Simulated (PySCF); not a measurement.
Intended: H$_{4}$BFO (SMILES BF.O), singlet, at a GFN2-xTB geometry, PBE0/6-31G (PySCF).

PySCF was given this input:
```python
from pyscf import gto, scf, dft

mol = gto.M(
    atom='''
B    -0.69777348    0.19421982    0.15851956
H    -0.96558670    0.44611225    1.28270767
H    -1.55593094   -0.15856471   -0.57502081
F     0.16387126    1.10595914   -0.41205617
O     0.35177969   -1.14931109    0.26230466
H     1.08692168   -0.77713300    0.76692660
H     0.63438445   -1.24065719   -0.65714301
''',
    basis='6-31g',
    verbose=4,
)

mf = dft.RKS(mol)
mf.xc = '25*HF + 0.75*PBE, PBE'
mf.kernel()
```

The log (banner, timings and long lists left out):

```
PySCF version 2.14.0

[INPUT] verbose = 4
[INPUT] num. atoms = 7
[INPUT] num. electrons = 26
[INPUT] charge = 0
[INPUT] spin (= nelec alpha-beta = 2S) = 0
[INPUT] symmetry False subgroup None
[INPUT] Mole.unit = angstrom
[INPUT] Symbol           X                Y                Z      unit          X                Y                Z       unit  Magmom
[INPUT]  1 B     -0.697773480000   0.194219820000   0.158519560000 AA   -1.318600774185   0.367022267762   0.299558553787 Bohr   0.0
[INPUT]  2 H     -0.965586700000   0.446112250000   1.282707670000 AA   -1.824694412523   0.843029973313   2.423966194179 Bohr   0.0
[INPUT]  3 H     -1.555930940000  -0.158564710000  -0.575020810000 AA   -2.940283345337  -0.299643874921  -1.086631846826 Bohr   0.0
[INPUT]  4 F      0.163871260000   1.105959140000  -0.412056170000 AA    0.309671801087   2.089959879560  -0.778673309237 Bohr   0.0
[INPUT]  5 O      0.351779690000  -1.149311090000   0.262304660000 AA    0.664767270284  -2.171883192025   0.495683968597 Bohr   0.0
[INPUT]  6 H      1.086921680000  -0.777133000000   0.766926600000 AA    2.053984294052  -1.468568532362   1.449281231644 Bohr   0.0
[INPUT]  7 H      0.634384450000  -1.240657190000  -0.657143010000 AA    1.198812868183  -2.344502303572  -1.241820313572 Bohr   0.0

nuclear repulsion = 74.9966654319985
number of shells = 23
number of NR pGTOs = 82
number of NR cGTOs = 35
basis = 6-31g
ecp = {}

******** <class 'pyscf.dft.rks.RKS'> ********
method = RKS
initial guess = minao
damping factor = 0
level_shift factor = 0
DIIS = <class 'pyscf.scf.diis.CDIIS'>
diis_start_cycle = 1
diis_space = 8
diis_damp = 0
SCF conv_tol = 1e-09
SCF conv_tol_grad = None
SCF max_cycles = 50
direct_scf = True
direct_scf_tol = 1e-13
XC library pyscf.dft.libxc version 7.1.2
    S. Lehtola, C. Steigemann, M. J. T. Oliveira, and M. A. L. Marques,  SoftwareX 7, 1–5 (2018)
XC functionals = 25*HF + 0.75*PBE, PBE
    J. P. Perdew, K. Burke, and M. Ernzerhof,  Phys. Rev. Lett. 77, 3865 (1996)
    J. P. Perdew, K. Burke, and M. Ernzerhof,  Phys. Rev. Lett. 78, 1396 (1997)
    J. P. Perdew, K. Burke, and M. Ernzerhof,  Phys. Rev. Lett. 77, 3865 (1996)
    J. P. Perdew, K. Burke, and M. Ernzerhof,  Phys. Rev. Lett. 78, 1396 (1997)
radial grids:
    Treutler-Ahlrichs [JCP 102, 346 (1995); DOI:10.1063/1.469408] (M4) radial grids

becke partition: Becke, JCP 88, 2547 (1988); DOI:10.1063/1.454033
pruning grids: <function nwchem_prune>
grids dens level: 3
symmetrized grids: False
atomic radii adjust function: <function treutler_atomic_radii_adjust>
small_rho_cutoff = 0
Set gradient conv threshold to 3.16228e-05
Initial guess from minao.
tot grids = 81624
init E= -779.776485302536
  HOMO = -12.1430593759132  LUMO = -9.99946233946537  gap/eV = 58.33025
cycle= 1 E= -882.749093778787  delta_E= -103  |g|=   41  |ddm|= 4.06
  HOMO = -18.342690836553  LUMO = -6.22872478003929  gap/eV = 329.63781
cycle= 2 E= -924.471746891443  delta_E= -41.7  |g|= 24.3  |ddm|= 3.11
  HOMO = -24.6667684373989  LUMO = -4.60450324342495  gap/eV = 545.92204
cycle= 3 E= -944.195138942003  delta_E= -19.7  |g|= 10.3  |ddm|= 4.23
  HOMO = -25.2967105681526  LUMO = -3.40964501230505  gap/eV = 595.57739
cycle= 4 E= -949.057851721962  delta_E= -4.86  |g|= 8.11  |ddm|= 1.65
  HOMO = -37.9500615354401  LUMO = 0.154243252760202  gap/eV = 1036.87095
cycle= 5 E= -951.896224442008  delta_E= -2.84  |g|= 2.47  |ddm|= 2.91
  HOMO = -28.4160046843186  LUMO = -1.67428200848238  gap/eV = 727.67934
cycle= 6 E= -952.069623258677  delta_E= -0.173  |g|= 0.586  |ddm|= 0.735
  HOMO = -29.7716368740486  LUMO = -0.931460456435022  gap/eV = 784.78117
cycle= 7 E= -952.08097541782  delta_E= -0.0114  |g|= 0.147  |ddm|= 0.166
  HOMO = -29.4017321687561  LUMO = -1.09444901985639  gap/eV = 770.28041
cycle= 8 E= -952.081725744165  delta_E= -0.00075  |g|= 0.00689  |ddm|= 0.0395
  HOMO = -29.4166892315165  LUMO = -1.07785840969983  gap/eV = 771.13886
cycle= 9 E= -952.081726559809  delta_E= -8.16e-07  |g|= 0.00361  |ddm|= 0.000872
  HOMO = -29.4230486731849  LUMO = -1.07404596634033  gap/eV = 771.41566
cycle= 10 E= -952.081727000872  delta_E= -4.41e-07  |g|= 0.000198  |ddm|= 0.000959
  HOMO = -29.4229618962663  LUMO = -1.07407585090557  gap/eV = 771.41248
cycle= 11 E= -952.081727001841  delta_E= -9.7e-10  |g|= 3.96e-05  |ddm|= 4.26e-05
  HOMO = -29.4229780431327  LUMO = -1.07407275628757  gap/eV = 771.41301
cycle= 12 E= -952.081727001892  delta_E= -5.05e-11  |g|= 7.29e-06  |ddm|= 1.03e-05
  HOMO = -29.4229643730151  LUMO = -1.07408166259499  gap/eV = 771.41239
Extra cycle  E= -952.081727001893  delta_E= -1.36e-12  |g|= 3.27e-06  |ddm|= 9.63e-07
converged SCF energy = -952.081727001893
```

Task: Diagnose this run.

Result: Exact exchange was typed in per cent. The run ends without an error, but with the wrong result: -952.08173 Eh against -202.08046 Eh for the correct input (-750.00 Eh). Signs: functional in use 25*HF + 0.75*PBE, PBE in place of pbe0. Mend: '0.25*HF + 0.75*PBE, PBE'.
```diff
 mf = dft.RKS(mol)
-mf.xc = '25*HF + 0.75*PBE, PBE'
+mf.xc = 'pbe0'
 mf.kernel()
```
